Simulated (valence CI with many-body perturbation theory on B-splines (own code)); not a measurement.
## Pa LI: what each term of the Hamiltonian does

Computed by valence CI with perturbative core correlation (CI+MBPT): five valence electrons over a frozen Dirac-Fock core [Kr], a basis of 7 s, 7 p, 8 d, 6 f, 4 g, 1 h functions for each j, with the one-electron correlation potential Σ1, the two-electron term Σ2, the three-electron term Σ3, Breit, model QED; selected CI, second order for the rest (own B-spline code, finite nucleus).

No measured spectrum was set against this ion. As an estimate, large intervals hold to a few tenths of a per cent, small ones and those within an open d or f shell to about a per cent. The list stops below the first excitations out of the core. Only levels of the ground parity were solved; by the run's estimate the other parity begins above the list, which can be wrong where configurations are misplaced.

Each rung adds one term. CI alone is the Dirac-Coulomb CI over the frozen core; QED comes last and gives the full result, which names the levels. Energies are above (4d3/2^4 4d5/2) J=5/2 on the same rung, in cm⁻¹.

Levels are named by their leading jj configuration (3d3/2^4 stands for four electrons in 3d with j = 3/2), which in mixed levels can hold well under half, so a name can repeat and another be missing. Letters in brackets count levels of one name in rising energy.

| Level | CI alone | Σ1 | Σ2 | Σ3 | Breit | QED | Full |
| --- | --- | --- | --- | --- | --- | --- | --- |
| (4d3/2^3 4d5/2^2) J=5/2 [a] | 380409 | +1344 | +2294 | +1044 | -7214 | +1062 | 378939 |
| (4d3/2^3 4d5/2^2) J=7/2 [a] | 433258 | +1351 | -116 | -79 | -8248 | +1054 | 427219 |
| (4d3/2^3 4d5/2^2) J=3/2 [a] | 437773 | +1344 | +1376 | -391 | -6838 | +1055 | 434320 |
| (4d3/2^3 4d5/2^2) J=11/2 | 447649 | +1371 | -1915 | -236 | -10538 | +1054 | 437385 |
| (4d3/2^3 4d5/2^2) J=9/2 | 466966 | +1374 | -1842 | -463 | -9290 | +1060 | 457804 |
| (4d3/2^3 4d5/2^2) J=5/2 [b] | 480685 | +1373 | -947 | -667 | -8251 | +1066 | 473260 |
| (4d3/2^3 4d5/2^2) J=7/2 [b] | 499934 | +1376 | -2272 | -1525 | -8423 | +1059 | 490150 |
| (4d3/2^3 4d5/2^2) J=1/2 | 496549 | +1396 | -374 | -1004 | -7307 | +1082 | 490343 |
| (4d3/2^3 4d5/2^2) J=3/2 [b] | 571908 | +1399 | +697 | -2143 | -6832 | +1087 | 566116 |
| (4d3/2^2 4d5/2^3) J=5/2 [a] | 805505 | +2667 | +4036 | +579 | -14234 | +2106 | 800658 |
| (4d3/2^2 4d5/2^3) J=7/2 [a] | 848498 | +2699 | +1445 | -111 | -15536 | +2116 | 839111 |
| (4d3/2^2 4d5/2^3) J=11/2 | 858410 | +2718 | -307 | -104 | -17715 | +2114 | 845116 |
| (4d3/2^2 4d5/2^3) J=9/2 [a] | 863254 | +2706 | +314 | -354 | -16721 | +2112 | 851312 |
| (4d3/2^2 4d5/2^3) J=1/2 [a] | 875798 | +2704 | +1799 | -628 | -14032 | +2114 | 867754 |
| (4d3/2^2 4d5/2^3) J=13/2 | 887700 | +2737 | -2143 | -621 | -19593 | +2112 | 870193 |
| (4d3/2^2 4d5/2^3) J=3/2 [a] | 881969 | +2682 | +4939 | -1002 | -14218 | +2117 | 876487 |
| (4d3/2^2 4d5/2^3) J=5/2 [b] | 890159 | +2705 | +1088 | -997 | -15282 | +2115 | 879789 |
| (4d3/2^2 4d5/2^3) J=9/2 [b] | 916343 | +2702 | +2024 | -1277 | -16347 | +2116 | 905562 |
| (4d3/2^2 4d5/2^3) J=7/2 [b] | 928590 | +2724 | -1002 | -1720 | -16683 | +2118 | 914026 |
| (4d3/2^2 4d5/2^3) J=5/2 [c] | 928613 | +2700 | +2546 | -1570 | -14415 | +2116 | 919989 |
| (4d3/2^2 4d5/2^3) J=3/2 [b] | 934047 | +2700 | -380 | -2575 | -15400 | +2106 | 920499 |
| (4d3/2^2 4d5/2^3) J=1/2 [b] | 956537 | +2695 | +2118 | -2446 | -14322 | +2111 | 946693 |
| (4d3/2^2 4d5/2^3) J=7/2 [c] | 962802 | +2715 | +1127 | -2327 | -15936 | +2119 | 950501 |
| (4d3/2^2 4d5/2^3) J=9/2 [c] | 1001120 | +2730 | -1318 | -2493 | -16297 | +2121 | 985861 |
| (4d3/2^2 4d5/2^3) J=3/2 [c] | 1057720 | +2720 | -1964 | -3541 | -14162 | +2116 | 1042890 |
| (4d3/2^2 4d5/2^3) J=5/2 [d] | 1076650 | +2731 | -426 | -3688 | -14279 | +2131 | 1063120 |
| (4d3/2 4d5/2^4) J=5/2 [a] | 1278250 | +4008 | +7172 | -1226 | -21609 | +3171 | 1269770 |
| (4d3/2 4d5/2^4) J=7/2 [a] | 1322150 | +4038 | +5183 | -1670 | -22856 | +3180 | 1310020 |
| (4d3/2 4d5/2^4) J=3/2 | 1329830 | +4024 | +6473 | -1729 | -21465 | +3170 | 1320300 |
| (4d3/2 4d5/2^4) J=11/2 | 1337060 | +4059 | +3223 | -1593 | -25104 | +3176 | 1320820 |
| (4d3/2 4d5/2^4) J=9/2 | 1361690 | +4048 | +2755 | -2237 | -23779 | +3174 | 1345650 |

The middle columns are the shifts that each term adds.

**Question.** How does the ionisation energy move along the ladder, and which term matters most?

**Answer.** CI alone 2833.3, + Σ1 2836.1, + Σ2 2839.9, + Σ3 2839.9, + Breit 2838.4, + QED 2838.5 eV. The largest step is Σ2, 3.8 eV. NIST lists 2837 ± 4 eV (theoretical).

Run time: the calculation behind this needed 3.8 min of wall time on one thread of Arm Neoverse V1. The host was shared with other jobs.
